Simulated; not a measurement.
Basis sets compared for trans-PdBr2(PMe3)2 (C6H18Br2P2Pd). The state is a singlet with charge 0. Geometry PBE-D4/def2-SVP. The program on 6 threads of Intel Xeon on a shared host; times are rough, and most runs start from earlier orbitals.

Cartesian coordinates in Å:
```
Pd -0.004 -0.001 -0.004
Br 1.677 -1.068 -1.467
P 0.260 2.077 -1.015
C 0.837 3.368 0.159
C 1.432 2.213 -2.424
C -1.313 2.743 -1.693
H 0.890 4.361 -0.333
H 1.839 3.087 0.539
H 0.130 3.396 1.012
H 2.441 1.903 -2.092
H 1.120 1.518 -3.227
H 1.455 3.254 -2.806
H -1.677 2.065 -2.489
H -2.060 2.761 -0.875
H -1.168 3.761 -2.109
Br -1.655 1.082 1.481
P -0.265 -2.079 1.010
C -1.505 -2.237 2.356
C -0.744 -3.399 -0.176
C 1.290 -2.690 1.775
H -1.522 -3.277 2.744
H -2.504 -1.958 1.968
H -1.256 -1.529 3.169
H -1.732 -3.152 -0.611
H 0.006 -3.418 -0.991
H -0.796 -4.386 0.328
H 2.077 -2.693 0.995
H 1.592 -1.993 2.581
H 1.156 -3.709 2.194
```

In the def2 sets Pd takes a core potential; there is no spin–orbit coupling.

Binding counts from free atoms (Pd singlet, Br doublet, P quartet, C triplet, H doublet) in the same basis, without a counterpoise term.

```json
{"level": "PBE-D4/def2-SVP", "functions": "305", "energy (Eh)": "-6196.1891", "HOMO (eV)": "-4.82", "LUMO (eV)": "-2.49", "binding per atom (eV)": "3.82", "wall time": "11 s"}
{"level": "PBE0-D4/def2-SVP", "functions": "305", "energy (Eh)": "-6196.4482", "HOMO (eV)": "-6.23", "LUMO (eV)": "-1.76", "binding per atom (eV)": "3.76", "wall time": "25 s"}
```

(1) Estimate the rows for PBE-D4/def2-TZVP, PBE0-D4/def2-TZVP (with forces).

Results:

(1) 
```json
{"level": "PBE-D4/def2-TZVP", "functions": "504", "energy (Eh)": "-6197.3546", "HOMO (eV)": "-5.02", "LUMO (eV)": "-2.66", "binding per atom (eV)": "3.81", "wall time": "23 s"}
{"level": "PBE0-D4/def2-TZVP (with forces)", "functions": "504", "energy (Eh)": "-6197.6009", "HOMO (eV)": "-6.38", "LUMO (eV)": "-1.88", "binding per atom (eV)": "3.75", "wall time": "79 s"}
```
